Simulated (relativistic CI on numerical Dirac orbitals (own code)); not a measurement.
## Line list: Electric-dipole lines, Fm38+

These numbers are calculated, not measured: Dirac-Coulomb-Breit CI, orbitals from a KLI potential per configuration, QED by a radiative potential, unscaled Slater integrals (own radial code, finite nucleus).

Configuration list (outside the closed core [Kr] 4d10): 4f14 5s2, 4f14 5s 5p, 4f14 5s 5d, 4f14 5s 5f, 4f14 5p 5d, 4f13 5s2 5p, 4f14 5s 5g, 4f13 5s2 5d, 4f14 5p2, 4f13 5p3, 4f13 5p2 5d, 4f14 5d2, 4f13 5p 5d2, 4f13 5d3, 4f14 5f2, 4f13 5p 5f2, 4f13 5d 5f2. Double excitations out of closed p, d and f shells are left out; levels of such configurations are missing from the list, as are those of other unlisted configurations, and high levels can miss mixing partners.

| λ vac (nm) | Lower | Upper | A (s⁻¹) | E lower (Ry) | E upper (Ry) |
| --- | --- | --- | --- | --- | --- |
| 4.6195 | 4f13 5s2 5p 3G_3 [12] | 4f13 5s2 5d 3G°_3 [50] | 1.06e+12 | 25.0881 | 44.8148 |
| 4.6288 | 4f13 5s2 5p 3D_3 [9] | 4f13 5s2 5d 3G°_4 [46] | 7.89e+11 | 23.6855 | 43.3724 |
| 4.6388 | 4f13 5s2 5p 3G_4 [10] | 4f13 5s2 5d 3G°_4 [46] | 1.11e+12 | 23.7278 | 43.3724 |
| 4.6450 | 4f13 5s2 5p 3D_3 [9] | 4f13 5s2 5d 3F°_3 [45] | 1.44e+12 | 23.6855 | 43.3038 |
| 4.6650 | 4f14 5p 5d 3F°_2 [17] | 4f14 5d2 3F_2 [75] | 1.87e+12 | 30.9949 | 50.5292 |
| 4.6774 | 4f14 5s 5p 3P°_0 [2] | 4f14 5s 5d 3D_1 [11] | 1.23e+12 | 5.5892 | 25.0716 |
| 4.6812 | 4f13 5s2 5p 3G_3 [12] | 4f13 5s2 5d 3H°_4 [47] | 1.87e+12 | 25.0881 | 44.5547 |
| 4.6850 | 4f13 5p3 3G_5 [58] | 4f13 5p2 5d 3G°_5 [156] | 2.06e+12 | 46.1338 | 65.5848 |
| 4.6864 | 4f13 5s2 5p 3G_4 [10] | 4f13 5s2 5d 3H°_5 [42] | 1.88e+12 | 23.7278 | 43.1728 |
| 4.6939 | 4f14 5p2 1D_2 [8] | 4f14 5p 5d 3F°_3 [38] | 1.30e+12 | 21.7900 | 41.2037 |
| 4.7010 | 4f13 5p3 3G_5 [58] | 4f13 5p2 5d 3H°_6 [153] | 2.57e+12 | 46.1338 | 65.5183 |
| 4.7072 | 4f13 5p3 3F_4 [64] | 4f13 5p2 5d 3G°_5 [161] | 2.29e+12 | 46.3953 | 65.7542 |
| 4.7074 | 4f13 5s2 5p 3D_3 [9] | 4f13 5s2 5d 3P°_2 [41] | 1.86e+12 | 23.6855 | 43.0435 |
| 4.7079 | 4f13 5p3 3F_3 [61] | 4f13 5p2 5d 3G°_4 [158] | 2.22e+12 | 46.2771 | 65.6334 |
| 4.7157 | 4f14 5p2 3P_1 [7] | 4f14 5p 5d 3P°_1 [37] | 1.47e+12 | 21.6950 | 41.0192 |
| 4.7223 | 4f14 5s 5p 3P°_1 [3] | 4f14 5s 5d 3D_2 [14] | 1.58e+12 | 6.0432 | 25.3405 |
| 4.7229 | 4f14 5p 5d 3F°_3 [24] | 4f14 5d2 1G_4 [80] | 1.35e+12 | 33.2254 | 52.5198 |
| 4.7356 | 4f14 5p2 3P_0 [4] | 4f14 5p 5d 3D°_1 [20] | 2.43e+12 | 12.6791 | 31.9218 |
| 4.7756 | 4f14 5p2 3P_1 [7] | 4f14 5p 5d 3D°_2 [35] | 9.28e+11 | 21.6950 | 40.7766 |
| 4.7995 | 4f14 5p2 1D_2 [8] | 4f14 5p 5d 3D°_2 [35] | 1.06e+12 | 21.7900 | 40.7766 |
| 4.8973 | 4f14 5p 5d 3D°_1 [20] | 4f14 5d2 3F_2 [75] | 1.68e+12 | 31.9218 | 50.5292 |
| 5.6085 | 4f14 5s 5p 3P°_2 [5] | 4f14 5p2 3P_2 [18] | 9.41e+11 | 15.0354 | 31.2835 |
| 5.6580 | 4f14 5s 5p 3P°_0 [2] | 4f14 5p2 3P_1 [7] | 6.83e+11 | 5.5892 | 21.6950 |
| 5.7164 | 4f14 5s2 1S_0 [1] | 4f14 5s 5p 1P°_1 [6] | 1.40e+12 | 0.0000 | 15.9411 |
| 5.7445 | 4f14 5s 5d 3D_2 [14] | 4f14 5p 5d 3F°_3 [38] | 1.23e+12 | 25.3405 | 41.2037 |
| 5.7870 | 4f14 5s 5p 3P°_1 [3] | 4f14 5p2 1D_2 [8] | 6.28e+11 | 6.0432 | 21.7900 |
| 5.9396 | 4f14 5s 5p 1P°_1 [6] | 4f14 5p2 3P_2 [18] | 1.18e+12 | 15.9411 | 31.2835 |
| 5.9517 | 4f14 5s 5d 3D_3 [15] | 4f14 5p 5d 3F°_4 [39] | 1.20e+12 | 26.7878 | 42.0988 |
| 5.9849 | 4f14 5s 5d 1D_2 [16] | 4f14 5p 5d 3P°_2 [40] | 8.78e+11 | 27.2120 | 42.4381 |
| 6.6900 | 4f14 5s 5d 3D_1 [11] | 4f14 5s 5f 3F°_2 [32] | 8.36e+11 | 25.0716 | 38.6930 |
| 7.4120 | 4f14 5s 5d 3D_3 [15] | 4f14 5s 5f 3F°_4 [33] | 6.29e+11 | 26.7878 | 39.0823 |
| 7.5574 | 4f14 5s 5d 1D_2 [16] | 4f14 5s 5f 1F°_3 [34] | 6.15e+11 | 27.2120 | 39.2699 |
| 7.6503 | 4f14 5p2 3P_2 [18] | 4f14 5p 5d 3D°_3 [43] | 1.14e+12 | 31.2835 | 43.1950 |
| 7.7539 | 4f14 5s 5p 3P°_2 [5] | 4f14 5s 5d 3D_3 [15] | 5.82e+11 | 15.0354 | 26.7878 |
| 7.7625 | 4f13 5s2 5p 3F_3 [30] | 4f13 5s2 5d 3G°_4 [66] | 4.37e+11 | 34.7716 | 46.5109 |
| 7.7740 | 4f13 5s2 5p 3G_5 [21] | 4f13 5s2 5d 3H°_6 [51] | 5.93e+11 | 33.1191 | 44.8410 |
| 7.7742 | 4f13 5s2 5p 3G_4 [28] | 4f13 5s2 5d 3H°_5 [62] | 5.92e+11 | 34.5826 | 46.3044 |
| 7.7752 | 4f13 5s2 5p 3F_4 [26] | 4f13 5s2 5d 3G°_5 [55] | 4.19e+11 | 33.3868 | 45.1070 |
| 7.9148 | 4f14 5p2 3P_1 [7] | 4f14 5p 5d 3P°_2 [23] | 4.91e+11 | 21.6950 | 33.2086 |
| 7.9167 | 4f14 5s 5f 3F°_3 [31] | 4f14 5s 5g 3G_4 [72] | 4.38e+11 | 38.6359 | 50.1467 |
| 7.9688 | 4f14 5p2 1D_2 [8] | 4f14 5p 5d 3F°_3 [24] | 4.08e+11 | 21.7900 | 33.2254 |
| 8.0528 | 4f14 5p 5d 3F°_3 [38] | 4f14 5d2 1G_4 [80] | 5.38e+11 | 41.2037 | 52.5198 |
| 8.0852 | 4f14 5s 5p 1P°_1 [6] | 4f14 5s 5d 1D_2 [16] | 4.26e+11 | 15.9411 | 27.2120 |
| 8.2149 | 4f14 5s 5f 3F°_4 [33] | 4f14 5s 5g 3G_5 [73] | 5.51e+11 | 39.0823 | 50.1751 |
| 8.4501 | 4f14 5p 5d 3D°_3 [43] | 4f14 5d2 3F_4 [81] | 6.97e+11 | 43.1950 | 53.9791 |

Terms are leading LS components. Brackets give the number of a level in order of energy, since labels repeat. The list gives strong lines, with weight on those to low levels, without lines whose two gauges differ by over a factor of 2.5, among the lowest 200 of 3180 levels, so that lines to higher ones, which can be the strongest, are missing. Levels whose partners in the same complex of configurations lie outside the list can be far off, and so can their lines. Rates are taken at the computed energies, electric ones in the length gauge.

At this charge energies of transitions that change n are usually good to better than 1 %, and those within a shell (Δn = 0) to a few per cent.

LS names give the leading component of a level, which can be under half, so a name can repeat, a term be missing and a line seem to break the LS rules.

The run behind this needed 4.3 s of wall time on one thread of Intel Xeon Platinum 8488C (Sapphire Rapids). The host was shared with other jobs, which can slow a run.
